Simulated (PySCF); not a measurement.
PySCF job for pivalic acid (C5H10O2), SMILES CC(C)(C)C(=O)O, B3LYP/def2-TZVP. The structure is a stationary point at B3LYP-D3(BJ)/def2-SVP. The values are those of a single conformer.

```python
import numpy as np
from pyscf import gto, scf, dft, lo
from pyscf.data import radii

mol = gto.M(
    atom='''
    C    -0.80510257    0.96719406    1.26143157
    C    -0.01121927    0.57267297    0.00000000
    C     1.36276827    1.25078824   -0.00000000
    C    -0.80510258    0.96719405   -1.26143156
    C     0.18645395   -0.94302376   -0.00000000
    O    -0.98737100   -1.61327661    0.00000000
    O     1.24687295   -1.51782274    0.00000000
    H    -1.79243901    0.48444164    1.27837101
    H    -0.95043750    2.05873240    1.28226025
    H    -0.26390568    0.68010390    2.17680262
    H     1.24072073    2.34500309   -0.00000000
    H     1.94677368    0.96389622    0.88645819
    H     1.94677368    0.96389621   -0.88645819
    H    -1.79243901    0.48444164   -1.27837101
    H    -0.26390567    0.68010389   -2.17680263
    H    -0.95043750    2.05873240   -1.28226025
    H    -0.76350614   -2.55950993   -0.00000000
    ''',
    basis='def2-TZVP',
    charge=0,
    spin=0,
    symmetry=True,
    max_memory=1600,
    verbose=4,
)
mf = dft.RKS(mol, xc='b3lyp').density_fit(auxbasis='def2-universal-jkfit')
mf.grids.level = 3
mf.conv_tol = 1e-10
mf.max_cycle = 100
mf.kernel()
mf.analyze()

# [left out here: the lines that compute and print the populations, bond orders and multipoles]
```

Output:

```
PySCF version 2.14.0

[INPUT] verbose = 4
[INPUT] num. atoms = 17
[INPUT] num. electrons = 56
[INPUT] charge = 0
[INPUT] spin (= nelec alpha-beta = 2S) = 0
[INPUT] symmetry True subgroup None
[INPUT] Mole.unit = angstrom
[INPUT] Symbol           X                Y                Z      unit          X                Y                Z       unit  Magmom
[INPUT]  1 C     -0.805102570000   0.967194060000   1.261431570000 AA   -1.521423359483   1.827731882706   2.383760192180 Bohr   0.0
[INPUT]  2 C     -0.011219270000   0.572672970000   0.000000000000 AA   -0.021201347618   1.082195072241   0.000000000000 Bohr   0.0
[INPUT]  3 C      1.362768270000   1.250788240000   0.000000000000 AA    2.575258801547   2.363647213427   0.000000000000 Bohr   0.0
[INPUT]  4 C     -0.805102580000   0.967194050000  -1.261431560000 AA   -1.521423378381   1.827731863809  -2.383760173283 Bohr   0.0
[INPUT]  5 C      0.186453950000  -0.943023760000   0.000000000000 AA    0.352346900343  -1.782056635358   0.000000000000 Bohr   0.0
[INPUT]  6 O     -0.987371000000  -1.613276610000   0.000000000000 AA   -1.865860773338  -3.048650956067   0.000000000000 Bohr   0.0
[INPUT]  7 O      1.246872950000  -1.517822740000   0.000000000000 AA    2.356248387629  -2.868269284237   0.000000000000 Bohr   0.0
[INPUT]  8 H     -1.792439010000   0.484441640000   1.278371010000 AA   -3.387218823887   0.915462022935   2.415771094484 Bohr   0.0
[INPUT]  9 H     -0.950437500000   2.058732400000   1.282260250000 AA   -1.796066573516   3.890440399769   2.423120692916 Bohr   0.0
[INPUT] 10 H     -0.263905680000   0.680103900000   2.176802620000 AA   -0.498709457917   1.285210107249   4.113560779036 Bohr   0.0
[INPUT] 11 H      1.240720730000   2.345003090000   0.000000000000 AA    2.344622376770   4.431413601359   0.000000000000 Bohr   0.0
[INPUT] 12 H      1.946773680000   0.963896220000   0.886458190000 AA    3.678869081712   1.821499868304   1.675163199978 Bohr   0.0
[...]
pop of  1 C 3dx2-y2       0.00155
pop of  1 C 4dxy          0.00061
pop of  1 C 4dyz          0.00027
pop of  1 C 4dz^2         0.00038
pop of  1 C 4dxz          0.00033
pop of  1 C 4dx2-y2       0.00029
pop of  1 C 4f-3          0.00065
pop of  1 C 4f-2          0.00008
pop of  1 C 4f-1          0.00020
pop of  1 C 4f+0          0.00002
pop of  1 C 4f+1          0.00070
pop of  1 C 4f+2          0.00004
pop of  1 C 4f+3          0.00009
pop of  2 C 1s            1.99988
pop of  2 C 2s            1.03425
pop of  2 C 3s            0.00211
pop of  2 C 4s            0.00070
pop of  2 C 5s            0.00003
pop of  2 C 2px           1.03778
pop of  2 C 2py           1.09620
pop of  2 C 2pz           1.13475
pop of  2 C 3px           0.00281
pop of  2 C 3py           0.00393
pop of  2 C 3pz           0.00178
pop of  2 C 4px           0.00044
pop of  2 C 4py           0.00043
pop of  2 C 4pz           0.00021
pop of  2 C 3dxy          0.00080
pop of  2 C 3dyz          0.00046
pop of  2 C 3dz^2         0.00146
pop of  2 C 3dxz          0.00088
pop of  2 C 3dx2-y2       0.00107
pop of  2 C 4dxy          0.00014
pop of  2 C 4dyz          0.00007
pop of  2 C 4dz^2         0.00016
pop of  2 C 4dxz          0.00046
pop of  2 C 4dx2-y2       0.00054
pop of  2 C 4f-3          0.00068
pop of  2 C 4f-2          0.00004
pop of  2 C 4f-1          0.00036
pop of  2 C 4f+0          0.00001
pop of  2 C 4f+1          0.00098
pop of  2 C 4f+2          0.00003
pop of  2 C 4f+3          0.00004
pop of  3 C 1s            1.99988
pop of  3 C 2s            1.03808
pop of  3 C 3s            0.00198
pop of  3 C 4s            0.00066
pop of  3 C 5s            0.00003
pop of  3 C 2px           1.10014
pop of  3 C 2py           1.11814
pop of  3 C 2pz           1.04798
pop of  3 C 3px           0.00213
pop of  3 C 3py           0.00241
pop of  3 C 3pz           0.00252
pop of  3 C 4px           0.00031
pop of  3 C 4py           0.00027
pop of  3 C 4pz           0.00043
pop of  3 C 3dxy          0.00079
pop of  3 C 3dyz          0.00041
pop of  3 C 3dz^2         0.00092
pop of  3 C 3dxz          0.00117
pop of  3 C 3dx2-y2       0.00116
pop of  3 C 4dxy          0.00015
pop of  3 C 4dyz          0.00015
pop of  3 C 4dz^2         0.00037
pop of  3 C 4dxz          0.00019
pop of  3 C 4dx2-y2       0.00034
pop of  3 C 4f-3          0.00080
pop of  3 C 4f-2          0.00002
pop of  3 C 4f-1          0.00028
pop of  3 C 4f+0          0.00002
pop of  3 C 4f+1          0.00091
pop of  3 C 4f+2          0.00002
pop of  3 C 4f+3          0.00003
pop of  4 C 1s            1.99990
pop of  4 C 2s            0.89436
pop of  4 C 3s            0.00909
pop of  4 C 4s            0.00099
pop of  4 C 5s            0.00026
pop of  4 C 2px           0.79372
pop of  4 C 2py           0.95650
pop of  4 C 2pz           0.77111
pop of  4 C 3px           0.01626
pop of  4 C 3py           0.00797
pop of  4 C 3pz           0.00235
pop of  4 C 4px           0.00168
pop of  4 C 4py           0.00070
pop of  4 C 4pz           0.00014
pop of  4 C 3dxy          0.00317
pop of  4 C 3dyz          0.00143
pop of  4 C 3dz^2         0.00159
pop of  4 C 3dxz          0.00591
pop of  4 C 3dx2-y2       0.00456
pop of  4 C 4dxy          0.00093
pop of  4 C 4dyz          0.00019
pop of  4 C 4dz^2         0.00011
pop of  4 C 4dxz          0.00007
pop of  4 C 4dx2-y2       0.00069
pop of  4 C 4f-3          0.00122
pop of  4 C 4f-2          0.00011
pop of  4 C 4f-1          0.00070
pop of  4 C 4f+0          0.00059
pop of  4 C 4f+1          0.00086
pop of  4 C 4f+2          0.00002
pop of  4 C 4f+3          0.00035
pop of  5 O 1s            1.99994
pop of  5 O 2s            1.62800
pop of  5 O 3s            0.00507
pop of  5 O 4s            0.00134
pop of  5 O 5s            0.00009
pop of  5 O 2px           1.61922
pop of  5 O 2py           1.38124
pop of  5 O 2pz           1.80936
pop of  5 O 3px           0.00400
pop of  5 O 3py           0.00536
pop of  5 O 3pz           0.00333
pop of  5 O 4px           0.00055
pop of  5 O 4py           0.00035
pop of  5 O 4pz           0.00020
pop of  5 O 3dxy          0.00342
pop of  5 O 3dyz          0.00016
pop of  5 O 3dz^2         0.00333
pop of  5 O 3dxz          0.00216
pop of  5 O 3dx2-y2       0.00298
pop of  5 O 4dxy          0.00016
pop of  5 O 4dyz          0.00003
pop of  5 O 4dz^2         0.00032
pop of  5 O 4dxz          0.00009
pop of  5 O 4dx2-y2       0.00019
pop of  5 O 4f-3          0.00051
pop of  5 O 4f-2          0.00003
pop of  5 O 4f-1          0.00026
pop of  5 O 4f+0          0.00015
pop of  5 O 4f+1          0.00019
pop of  5 O 4f+2          0.00001
pop of  5 O 4f+3          0.00007
pop of  6 O 1s            1.99994
pop of  6 O 2s            1.68274
pop of  6 O 3s            0.00982
pop of  6 O 4s            0.00050
pop of  6 O 5s            0.00006
pop of  6 O 2px           1.56762
pop of  6 O 2py           1.74641
pop of  6 O 2pz           1.43167
pop of  6 O 3px           0.00291
pop of  6 O 3py           0.00488
pop of  6 O 3pz           0.00148
pop of  6 O 4px           0.00018
pop of  6 O 4py           0.00025
pop of  6 O 4pz           0.00010
pop of  6 O 3dxy          0.00570
pop of  6 O 3dyz          0.00082
pop of  6 O 3dz^2         0.00238
pop of  6 O 3dxz          0.00258
pop of  6 O 3dx2-y2       0.00393
pop of  6 O 4dxy          0.00034
pop of  6 O 4dyz          0.00005
pop of  6 O 4dz^2         0.00019
pop of  6 O 4dxz          0.00005
pop of  6 O 4dx2-y2       0.00024
pop of  6 O 4f-3          0.00055
pop of  6 O 4f-2          0.00010
pop of  6 O 4f-1          0.00006
pop of  6 O 4f+0          0.00005
pop of  6 O 4f+1          0.00020
pop of  6 O 4f+2          0.00004
pop of  6 O 4f+3          0.00016
pop of  7 H 1s            0.87705
pop of  7 H 2s            0.00391
pop of  7 H 3s            0.00257
pop of  7 H 2px           0.00057
pop of  7 H 2py           0.00018
pop of  7 H 2pz           0.00004
pop of  8 H 1s            0.88558
pop of  8 H 2s            0.00348
pop of  8 H 3s            0.00240
pop of  8 H 2px           0.00006
pop of  8 H 2py           0.00066
pop of  8 H 2pz           0.00004
pop of  9 H 1s            0.88540
pop of  9 H 2s            0.00361
pop of  9 H 3s            0.00243
pop of  9 H 2px           0.00016
pop of  9 H 2py           0.00006
pop of  9 H 2pz           0.00055
pop of  10 H 1s           0.89107
pop of  10 H 2s           0.00330
pop of  10 H 3s           0.00231
pop of  10 H 2px          0.00003
pop of  10 H 2py          0.00074
pop of  10 H 2pz          0.00004
pop of  11 H 1s           0.87855
pop of  11 H 2s           0.00398
pop of  11 H 3s           0.00254
pop of  11 H 2px          0.00029
pop of  11 H 2py          0.00011
pop of  11 H 2pz          0.00037
pop of  12 H 1s           0.87855
pop of  12 H 2s           0.00398
pop of  12 H 3s           0.00254
pop of  12 H 2px          0.00029
pop of  12 H 2py          0.00011
pop of  12 H 2pz          0.00037
pop of  13 H 1s           0.87705
pop of  13 H 2s           0.00391
pop of  13 H 3s           0.00257
pop of  13 H 2px          0.00057
pop of  13 H 2py          0.00018
pop of  13 H 2pz          0.00004
pop of  14 H 1s           0.88540
pop of  14 H 2s           0.00361
pop of  14 H 3s           0.00243
pop of  14 H 2px          0.00016
pop of  14 H 2py          0.00006
pop of  14 H 2pz          0.00055
pop of  15 H 1s           0.88558
pop of  15 H 2s           0.00348
pop of  15 H 3s           0.00240
pop of  15 H 2px          0.00006
pop of  15 H 2py          0.00066
pop of  15 H 2pz          0.00004
pop of  16 H 1s           0.62725
pop of  16 H 2s           0.01037
pop of  16 H 3s           0.00674
pop of  16 H 2px          0.00076
pop of  16 H 2py          0.00078
pop of  16 H 2pz          0.00137
 [note: PySCF takes these on meta-Lowdin orbitals]
 ** Mulliken atomic charges  **
charge of    0C =     -0.32273
charge of    1C =      0.03858
charge of    2C =     -0.32347
charge of    3C =     -0.32273
charge of    4C =      0.52247
charge of    5O =     -0.47213
charge of    6O =     -0.46600
charge of    7H =      0.11568
charge of    8H =      0.10778
charge of    9H =      0.10779
charge of   10H =      0.10251
charge of   11H =      0.11415
charge of   12H =      0.11415
charge of   13H =      0.11568
charge of   14H =      0.10779
charge of   15H =      0.10778
charge of   16H =      0.35273
Dipole moment(X, Y, Z, Debye): -1.55546,  0.70668, -0.00000
Mulliken charges [-0.3646  0.0942 -0.3232 -0.3646  0.2775 -0.3842 -0.301   0.1288  0.1105
  0.1164  0.1064  0.1153  0.1153  0.1288  0.1164  0.1105  0.3175] spin [0. 0. 0. 0. 0. 0. 0. 0. 0. 0. 0. 0. 0. 0. 0. 0. 0.]
lowdin charges [-0.2508 -0.3237 -0.2517 -0.2508 -0.4589  0.1008  0.1048  0.1267  0.1254
  0.1262  0.1227  0.1279  0.1279  0.1267  0.1262  0.1254  0.1953] spin [0. 0. 0. 0. 0. 0. 0. 0. 0. 0. 0. 0. 0. 0. 0. 0. 0.]
meta_lowdin charges [-0.3227  0.0386 -0.3235 -0.3227  0.5225 -0.4721 -0.466   0.1157  0.1078
  0.1078  0.1025  0.1141  0.1141  0.1157  0.1078  0.1078  0.3527] spin [0. 0. 0. 0. 0. 0. 0. 0. 0. 0. 0. 0. 0. 0. 0. 0. 0.]
IAO charges [-0.4031  0.0142 -0.4018 -0.4031  0.5397 -0.4961 -0.4731  0.1444  0.1358
  0.1366  0.1303  0.1433  0.1433  0.1444  0.1366  0.1358  0.3726] spin [0. 0. 0. 0. 0. 0. 0. 0. 0. 0. 0. 0. 0. 0. 0. 0. 0.]
bond order C1-C2: Mayer 0.945, Wiberg (Lowdin) 1.146
bond order C1-C3: Mayer -0.018, Wiberg (Lowdin) 0.140
bond order C2-C3: Mayer 0.987, Wiberg (Lowdin) 1.161
bond order C1-C4: Mayer -0.011, Wiberg (Lowdin) 0.140
bond order C2-C4: Mayer 0.945, Wiberg (Lowdin) 1.146
bond order C3-C4: Mayer -0.018, Wiberg (Lowdin) 0.140
bond order C1-C5: Mayer 0.017, Wiberg (Lowdin) 0.147
bond order C2-C5: Mayer 0.928, Wiberg (Lowdin) 1.037
bond order C3-C5: Mayer -0.022, Wiberg (Lowdin) 0.141
bond order C4-C5: Mayer 0.017, Wiberg (Lowdin) 0.147
bond order C2-O6: Mayer -0.041, Wiberg (Lowdin) 0.116
bond order C5-O6: Mayer 1.216, Wiberg (Lowdin) 1.741
bond order C2-O7: Mayer -0.035, Wiberg (Lowdin) 0.147
bond order C5-O7: Mayer 2.086, Wiberg (Lowdin) 2.669
bond order O6-O7: Mayer 0.035, Wiberg (Lowdin) 0.191
bond order C1-H8: Mayer 0.970, Wiberg (Lowdin) 0.897
bond order C1-H9: Mayer 0.970, Wiberg (Lowdin) 0.893
bond order C1-H10: Mayer 0.973, Wiberg (Lowdin) 0.897
bond order C3-H11: Mayer 0.975, Wiberg (Lowdin) 0.893
bond order C3-H12: Mayer 0.967, Wiberg (Lowdin) 0.894
bond order C3-H13: Mayer 0.967, Wiberg (Lowdin) 0.894
bond order C4-H14: Mayer 0.970, Wiberg (Lowdin) 0.897
bond order C4-H15: Mayer 0.973, Wiberg (Lowdin) 0.897
bond order C4-H16: Mayer 0.970, Wiberg (Lowdin) 0.893
bond order C5-H17: Mayer 0.020, Wiberg (Lowdin) 0.117
bond order O6-H17: Mayer 0.863, Wiberg (Lowdin) 0.966
dipole / D [-1.5555  0.7067 -0.    ] traceless quadrupole (Buckingham) / D A [[-6.3558  5.5982 -0.    ]
 [ 5.5982  5.1627 -0.    ]
 [-0.     -0.      1.1931]]
ESP charges [-0.6566  0.7419 -0.6154 -0.6566  0.5412 -0.6061 -0.5409  0.163   0.1557
  0.1472  0.1383  0.1431  0.1431  0.163   0.1472  0.1557  0.4363]
```

The calculation finished and met its thresholds.

Cost: roughly 40 core-seconds.
